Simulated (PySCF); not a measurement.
C₅H₆O₂, SMILES O=CCC1=COC1. Atoms are numbered in the order given.

```xyz
13

O      2.6938     0.6447    -0.7778
C      1.9267    -0.1212    -0.2637
C      0.9525     0.2433     0.8372
C     -0.4419    -0.0297     0.4187
C     -1.4201    -0.9211     0.6621
O     -2.3622    -0.4505    -0.2129
C     -1.3971     0.5695    -0.5842
H      1.8576    -1.1915    -0.5950
H      1.1920    -0.3758     1.7191
H      1.1152     1.3006     1.1005
H     -1.6176    -1.7906     1.2941
H     -1.7892     1.5749    -0.3650
H     -1.1309     0.4841    -1.6495
```
Charge 0, spin multiplicity 1.

Coordinates come from a PBE0-D3(BJ)/def2-SVP optimisation. The structure was generated by enumeration, and PubChem lists no compound with its InChIKey, so it may never have been made. The values are those of a single conformer.

All values below come from PBE0/def2-TZVP run with PySCF.

ESP charges are fitted to the potential on shells at 1.4 to 2.0 van der Waals radii. Atomic charges (e):

```json
[
 {"atom": "O1", "ESP fit": "-0.46", "IAO": "-0.39"},
 {"atom": "C2", "ESP fit": "0.54", "IAO": "0.28"},
 {"atom": "C3", "ESP fit": "-0.47", "IAO": "-0.33"},
 {"atom": "C4", "ESP fit": "0.01", "IAO": "-0.11"},
 {"atom": "C5", "ESP fit": "-0.11", "IAO": "0.06"},
 {"atom": "O6", "ESP fit": "-0.27", "IAO": "-0.37"},
 {"atom": "C7", "ESP fit": "0.02", "IAO": "-0.05"},
 {"atom": "H8", "ESP fit": "-0.02", "IAO": "0.10"},
 {"atom": "H9", "ESP fit": "0.16", "IAO": "0.17"},
 {"atom": "H10", "ESP fit": "0.18", "IAO": "0.17"},
 {"atom": "H11", "ESP fit": "0.20", "IAO": "0.16"},
 {"atom": "H12", "ESP fit": "0.11", "IAO": "0.16"},
 {"atom": "H13", "ESP fit": "0.11", "IAO": "0.16"}
]
```

Question: Give the Mayer and Wiberg (Löwdin basis) orders of the bonds. (An estimate is asked for; the answer gives what the named calculation found.)

Answer: 
```tsv
bond	Mayer	Wiberg
O1–C2	2.14	2.80
C2–C3	0.93	1.22
C3–C4	0.94	1.23
C4–C5	1.81	1.83
C5–O6	1.10	1.55
C4–C7	1.04	1.15
O6–C7	0.98	1.31
C2–H8	0.95	0.86
C3–H9	0.93	0.81
C3–H10	0.92	0.82
C5–H11	0.95	0.89
C7–H12	0.94	0.88
C7–H13	0.94	0.88
```
